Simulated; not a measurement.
All-electron atom: Eu III in [Xe] 4f7.

Calculated with a radial shooting solver on a logarithmic mesh with Libxc functionals: Dirac Kohn-Sham, OLYP, spin-unpolarised, spherical densities, finite nucleus; open shells are shared between the two j in proportion to 2j + 1; Fermi nuclear charge, rms radius 5.1115 fm.

Energy parts (eV):
part                      energy
total                 -295373.01
kinetic                321115.75
electron-nucleus      -723955.24
Hartree                114189.75
exchange-correlation    -6723.27

Orbitals (lengths in bohr, moments of r in powers of bohr; r(90%) holds 90 % of the orbital's charge):
| orbital | occ. | eigenvalue (eV) | r(90%) |
|---|---|---|---|
| 1s1/2 | 2 | -48322.79 | 0.0404 |
| 2s1/2 | 2 | -7948.145 | 0.147 |
| 2p1/2 | 2 | -7542.331 | 0.130 |
| 2p3/2 | 4 | -6894.459 | 0.139 |
| 3s1/2 | 2 | -1760.155 | 0.366 |
| 3p1/2 | 2 | -1584.805 | 0.359 |
| 3p3/2 | 4 | -1452.618 | 0.377 |
| 3d3/2 | 4 | -1149.333 | 0.349 |
| 3d5/2 | 6 | -1120.520 | 0.354 |
| 4s1/2 | 2 | -360.1954 | 0.813 |
| 4p1/2 | 2 | -292.4097 | 0.843 |
| 4p3/2 | 4 | -263.2154 | 0.885 |
| 4d3/2 | 4 | -151.6227 | 0.974 |
| 4d5/2 | 6 | -146.3763 | 0.990 |
| 5s1/2 | 2 | -58.2418 | 1.98 |
| 5p1/2 | 2 | -39.9981 | 2.26 |
| 5p3/2 | 4 | -36.1308 | 2.40 |
| 4f5/2 | 3 | -16.7184 | 1.65 |
| 4f7/2 | 4 | -16.0903 | 1.68 |

The highest occupied level is 4f7/2 at -16.090 eV. Summed over all electrons, <r^2> = 39.89 bohr^2, which gives a Langevin (diamagnetic) susceptibility term of -31.6 x 10^-6 cm^3/mol. The density falls to 0.001 e/bohr^3 at r = 3.50 bohr. The electron density at the nucleus is 5.792e+05 e/bohr^3. For comparison, the ionisation energy in NIST's Atomic Spectra Database is 24.84 eV (semi-empirical). In exact Kohn-Sham theory the highest level is minus the ionisation energy, but local and semilocal functionals leave it too shallow, through self-interaction and a potential that decays too fast; potentials with the right tail come closer.

Beside tabulated values, note that spin-unpolarised runs miss the spin-polarisation part of the exchange energy of open shells.

Cost: the run behind this took 0.16 s (wall time) on one thread (processor not recorded).
